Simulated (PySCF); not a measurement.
S (SMILES [S]), triplet.

The PySCF input:
```python
from pyscf import gto, scf, dft

mol = gto.M(
    atom='''
S     0.00000000    0.00000000    0.00000000
''',
    basis='cc-pvtz',
    spin=2,
    verbose=4,
)

mf = dft.UKS(mol)
mf.xc = 'wb97m_v'
mf.kernel()
```

Question: What does this run give for the number of basis functions, total energy, <S^2>?

Answer: 
The number of basis functions comes out as 34. The total energy is -398.0978 Eh and the <S^2> is 2.003.

These values belong to the state on which the SCF converged, which isn't shown to be the lowest.
